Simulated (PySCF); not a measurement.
Cartesian coordinates in Å; atom numbers follow the order of the lines, from 1:
```xyz
20

Ru    0.1381    0.2292   -0.1337
C    -0.5858    0.5512    1.9910
C     0.5610    1.3834    1.7334
C     1.6665    0.5367    1.4677
C     1.2154   -0.8276    1.5555
C    -0.1638   -0.7974    1.8860
H    -1.5880    0.8938    2.2411
H     0.5816    2.4718    1.7646
H     2.6845    0.8617    1.2578
H     1.8239   -1.7194    1.4195
H    -0.8172   -1.6668    1.9409
C     1.3686    0.0759   -1.5165
O     2.1927    0.0240   -2.3125
C    -0.7367    1.6174   -1.0036
O    -1.2392    2.5344   -1.4747
O    -1.0756   -1.2002   -0.8441
C    -1.4464   -1.2201   -2.1676
H    -2.0071   -0.3141   -2.4926
H    -2.1173   -2.0850   -2.3393
H    -0.5927   -1.3346   -2.8735
```

Geometry: PBE0-D3(BJ)/def2-SVP; GIAO shifts from PySCF 2.14.0 with density-fitted response routines, gas phase, scalar relativity only through the core potential, averaged over equivalent atoms.

At B3LYP/pcSseg-1 (def2-TZVP on Ru) (267 basis functions, 2.2 min wall time on 1 thread of an AMD EPYC, shared host):
```csv
atoms,δ (ppm)
C12/C14,226.9
C2/C3/C4/C5/C6,95.2
C17,73.0
H7/H8/H9/H10/H11,4.97
H18/H19/H20,3.69
O13/O15,420.8
O16,-87.3
```

Scale: ¹³C (σref 179.24) and ¹H (σref 31.38) against TMS; ¹⁷O (σref 334.04) against H2O (reference shieldings calculated alike).

Problem. Predict the values at PBE0/pcSseg-1 (def2-TZVP on Ru) on the same geometry.

Solution. 
```csv
atoms,δ at PBE0/pcSseg-1 (def2-TZVP on Ru),change
C12/C14,226.8,-0.1
C2/C3/C4/C5/C6,94.2,-1.0
C17,71.6,-1.4
H7/H8/H9/H10/H11,5.04,+0.07
H18/H19/H20,3.61,-0.08
O13/O15,419.8,-1.0
O16,-105.7,-18.4
```

Scale: ¹³C (σ = 184.41 ppm) and ¹H (σ = 31.27 ppm) vs TMS; ¹⁷O (σ = 334.56 ppm) against H2O (reference shieldings calculated alike).

The largest change is at O16 (oxygen bonded to C, Ru). Cost: 267 basis functions, 3.4 min wall time on 1 thread of an AMD EPYC, shared host. The order of the carbon signals is the same at both levels.

Ru is described by an effective core potential, so it has no shielding of its own here; spin–orbit effects on the atoms bonded to it, which can be large, are absent, and the values of these neighbours are rough. The averaged C atoms aren't alike in the static structure (σ from 53 to 93 ppm); the average presumes fast exchange among these sites. Unscaled 17O shifts of doubly bonded oxygen tend to come out too high, by tens of ppm or more. Experimental scales use liquid or dissolved standards, which lie at an offset from isolated H2O (liquid H2O: subtract about 36 ppm).
